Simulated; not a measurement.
Reactions of CH3AlF2S, SMILES `C[S][Al]([F])[F]`.

Gas-phase electronic energies from the program, PBE0-D4/def2-TZVP geometries. CBS: MP2 limit from def2 TZ/QZ plus the TZ coupled-cluster correction, frozen cores. Double bonds are as drawn, so ΔE can hold a change between cis and trans. Elements past krypton have def2 core potentials. For Se, Sn outer-core shells are correlated without core-valence functions, which leaves a few kJ/mol of doubt a bond. Scalar relativity is left out up to krypton. Each species was taken in one conformer, which may not be the lowest.

```
                                                                         reaction  CCSD/CBS(def2) (kJ/mol)
          `C[S][Al]([F])[F]` + `C[Se][SnH3]` → `C[Se][Al]([F])[F]` + `C[S][SnH3]`                       11
          `C[S][Al]([F])[F]` + `C/N=C(\N)O` → `C[S][Al]([NH2])[F]` + `C/N=C(/O)F`                      128
          `C[S][Al]([F])[F]` + `C=C(F)[SiH3]` → `[F][Al]([F])[SiH3]` + `C=C(F)SC`                      118
`C[S][Al]([F])[F]` + `CC1=C(F)[SiH2]1` → `C[S][Al]([CH3])[F]` + `FC1=C(F)[SiH2]1`                      256
```

(1) Give the CCSD(T)/CBS values in the same order. (An estimate is asked.)

Largest T1 diagnostic: 0.014, for `FC1=C(F)[SiH2]1`.

Answers

(1) The program gave: 10, 127, 116, 253 kJ/mol.

Wall times of runs on species here (7 to 11 atoms): PBE0-D4/def2-TZVP relaxation (13 runs), 15 to 71 s each; PBE0-D4/def2-TZVP vibrational analysis (11 runs), 66 s to 4.4 min each. They ran on 2 to 4 threads of various AMD EPYC, Arm Neoverse and Intel Xeon processors (where recorded). Some hosts were shared with other jobs. The program was a development build.
